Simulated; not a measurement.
Q: Species: Pu VI. Configuration: [Rn] 5f3. Method: scalar-relativistic Kohn-Sham, LDA (Slater exchange, Perdew-Wang correlation), spin-unpolarised, spherical densities, point nucleus; computed with a radial shooting solver on a logarithmic mesh with Libxc functionals. Some entries of the table are withheld. Estimate them.

orbital,occ.,eigenvalue (hartree),<1/r> (bohr^-1),<r^2> (bohr^2)
1s,2,-4497.465,128.0,0.0002458
2s,2,-849.7349,(1),0.003664
2p,6,-700.5443,24.82,0.003318
3s,2,-217.7267,11.08,0.02348
3p,6,-176.5666,9.593,0.02542
3d,10,-142.1528,8.880,0.02120
4s,2,-57.82730,4.845,0.1079
4p,6,-44.40002,4.232,0.1268
4d,10,-31.34451,3.824,0.1379
4f,14,-17.64854,3.484,0.1353
5s,2,-14.70898,2.208,0.4542
5p,6,-10.48473,1.900,0.5786
5d,10,-6.15455,1.590,0.7893
6s,2,-3.86911,0.9787,2.041
6p,6,-2.76032,(2),2.900
5f,3,-2.18419,1.107,1.621

A: 
(1) 2s <1/r> (bohr^-1): 30.15
(2) 6p <1/r> (bohr^-1): 0.8045

Cost: the calculation behind this needed 0.17 s on one thread (processor not recorded).
